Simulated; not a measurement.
Question: Name a neutral molecule of C, F and H with LUMO energy (PBE/def2-TZVPP) between -1.25 and -0.95 eV and HOMO energy (B3LYP/def2-TZVPP) between -7.80 and -7.50 eV (PBE0-D4/def2-TZVP geometry).

Answer: `FCC=C(F)F` (-1.04 eV, -7.75 eV); `FC1C=CC1` (-1.22 eV, -7.54 eV); `F/C=C\CF` (-1.17 eV, -7.67 eV); `C/C=C/C(F)F` (-1.20 eV, -7.63 eV); `FCC(F)=C(F)F` (-1.15 eV, -7.58 eV). Other molecules can fit too; these were computed, each in one conformer that needn't be the lowest.

B3LYP here is the variant with VWN-RPA as its local correlation; programs differ in this.

Wall times of runs on species here: PBE0-D4/def2-TZVP vibrational analysis (5 runs), 82 s to 3.6 min each. They ran on 2 to 4 threads of various Arm Neoverse and Intel Xeon processors (where recorded). Some shared hosts; development build.
